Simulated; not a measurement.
Input (r2SCAN0/def2-TZVPD):

Input:
```yaml
crystal:
  periodic: [false, false, false]
  atoms:
    - {symbol: C, position_ang: [-2.26044247, -0.24252192, -0.05340764]}
    - {symbol: C, position_ang: [-0.82067744, 0.26253588, -0.14936143]}
    - {symbol: C, position_ang: [0.25189949, -0.73028271, 0.27140453]}
    - {symbol: C, position_ang: [1.80661687, -0.21263278, 0.18673843]}
    - {symbol: O, position_ang: [1.88073195, 0.95322808, -0.21320112]}
    - {symbol: H, position_ang: [-2.41248798, -1.12662500, -0.68090014]}
    - {symbol: H, position_ang: [-2.99188114, 0.51702024, -0.36955268]}
    - {symbol: H, position_ang: [-2.51031043, -0.53279875, 0.97215867]}
    - {symbol: H, position_ang: [-0.70816362, 1.17081772, 0.45296133]}
    - {symbol: H, position_ang: [-0.61206232, 0.58579998, -1.17528924]}
    - {symbol: H, position_ang: [0.11025669, -1.05757532, 1.31186212]}
    - {symbol: H, position_ang: [0.21441439, -1.64505429, -0.33787460]}
basis:
  gaussian:
    orbitals: def2-TZVPD
hamiltonian:
  xc: {name: r2SCAN0}
total_charge: -1
output: {forces: true}
```

Output:

```
Functional definition: r2SCAN0
integrals: 0.16 GiB planned
1237 factors; their error is unknown
mean field: 1.64 GiB planned
mean field evaluation 1: about -6301.3576 eV, gradient 4.4e1 eV
mean field evaluation 2: about -6294.5517 eV, gradient 6.5e1 eV
mean field evaluation 4: about -6305.7795 eV, gradient 4.2e0 eV
mean field evaluation 8: about -6305.8438 eV, gradient 2.2e-1 eV
mean field evaluation 16: about -6305.8241 eV, gradient 5.1e-4 eV
mean field -6305.82411351 eV, -231.7347619306 hartree, gradient 3.9e-5 eV, S^2 0.000000; 0 other end points of the search recorded, 0 dependent functions left out
the calculation of the forces begins
reference -6305.82412858 eV, -231.7347624843 hartree; 20, 20 occupied and 231, 231 virtual orbitals, 1237 factors
Total energy: -6305.82412858 eV, -231.7347624843 hartree
Atom 0 at    -2.260442    -0.242522    -0.053408 Å, force     0.086574     0.012362     0.000518 eV/Å
Atom 1 at    -0.820677     0.262536    -0.149361 Å, force     0.033153    -0.018350     0.009616 eV/Å
Atom 2 at     0.251899    -0.730283     0.271405 Å, force     0.160874     0.099208    -0.025692 eV/Å
Atom 3 at     1.806617    -0.212633     0.186738 Å, force    -0.454942     0.664455    -0.257726 eV/Å
Atom 4 at     1.880732     0.953228    -0.213201 Å, force    -0.025422    -0.774835     0.266869 eV/Å
Atom 5 at    -2.412488    -1.126625    -0.680900 Å, force     0.031231     0.103267     0.070847 eV/Å
Atom 6 at    -2.991881     0.517020    -0.369553 Å, force     0.134315    -0.115356     0.049367 eV/Å
Atom 7 at    -2.510310    -0.532799     0.972159 Å, force     0.042368     0.036044    -0.116326 eV/Å
Atom 8 at    -0.708164     1.170818     0.452961 Å, force    -0.014244    -0.104098    -0.056912 eV/Å
Atom 9 at    -0.612062     0.585800    -1.175289 Å, force    -0.023061    -0.044873     0.108360 eV/Å
Atom 10 at     0.110257    -1.057575     1.311862 Å, force     0.020301     0.040867    -0.110219 eV/Å
Atom 11 at     0.214414    -1.645054    -0.337875 Å, force     0.008853     0.101307     0.061296 eV/Å
Dipole moment:    -1.584292     0.001773    -0.100167 e Å
```

It need not be the lowest isomer of its formula. Whether it binds its extra electron was not tested at this geometry.
